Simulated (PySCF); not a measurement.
## NMR parameters of Al(TeMe2)F3

Al(TeMe2)F3, C2H6AlF3Te, point group C1.

Cartesian coordinates in Å; atom numbers follow the order of the lines, from 1:
```xyz
13

Al    0.6600    0.8567   -1.7465
Te    0.5803    0.7809    0.9674
C     0.9736   -1.3293    0.9140
C    -1.5519    0.5548    0.8658
H     0.4604   -1.7225    0.0275
H     0.6114   -1.7904    1.8408
H     2.0592   -1.4593    0.8193
H    -1.7574   -0.0934    0.0046
H    -1.9199    0.1280    1.8062
H    -1.9790    1.5523    0.7006
F     2.2624    0.6160   -2.1293
F    -0.0229    2.3324   -2.1085
F    -0.3456   -0.4784   -1.9396
```

GIAO calculations in PySCF 2.14.0 with density-fitted response routines on the PBE0-D3(BJ)/def2-SVP structure: isolated species, scalar relativity only through the core potential, equivalent atoms averaged; basis pcSseg-1 (pcSseg-2 on Al, def2-TZVP on Te).

Q: Give the isotropic shieldings (ppm) with B3LYP, PBE, PBE0.

A: 
```csv
atoms,environment,B3LYP,PBE,PBE0
Al1,"aluminium bonded to 3 F, Te",498.0,488.8,504.1
F11/F12/F13,fluorine bonded to Al,353.9,340.0,356.8
C3/C4,"carbon bonded to Te, 3 H",170.3,170.3,176.5
H5/H6/H7/H8/H9/H10,hydrogen on a carbon bonded to Te,29.42,29.24,29.31
HOMO–LUMO gap (eV),–,6.03,4.49,6.48
```

Q: And the chemical shifts, against references computed in the same way?

A: 
| atoms | nucleus, reference | B3LYP | PBE | PBE0 |
| --- | --- | --- | --- | --- |
| Al1 | $^{27}$Al, [Al(H2O)6]3+ | 73.1 | 72.0 | 72.1 |
| F11/F12/F13 | $^{19}$F, CFCl3 | -181.9 | -195.3 | -179.6 |
| C3/C4 | $^{13}$C, TMS | 8.9 | 9.7 | 7.9 |
| H5/H6/H7/H8/H9/H10 | $^{1}$H, TMS | 1.96 | 1.96 | 1.96 |

Q: Which part of the shielding of Al1 depends on the functional?

A: Diamagnetic: B3LYP 795, PBE 796, PBE0 794 ppm; paramagnetic: B3LYP -297, PBE -307, PBE0 -290 ppm. The diamagnetic part, set mainly by inner electrons, hardly moves; the paramagnetic part goes with low-lying magnetically allowed excitations and carries the spread.

Te is described by an effective core potential, so it has no shielding of its own here; spin–orbit effects on the atoms bonded to it, which can be large, are absent, and the values of these neighbours are rough. The averaged F atoms aren't alike in the static structure (σ from 347 to 368 ppm); the average presumes fast exchange among these sites. Unscaled 19F shifts against computed CFCl3 carry errors that often reach 10 to 50 ppm.

Timing: 3 timed runs behind this (inputs of 13 atoms) took 54 to 70 s of wall time each, on one thread of Intel Xeon at 2.7 GHz. The hosts were shared, so the times are rough.
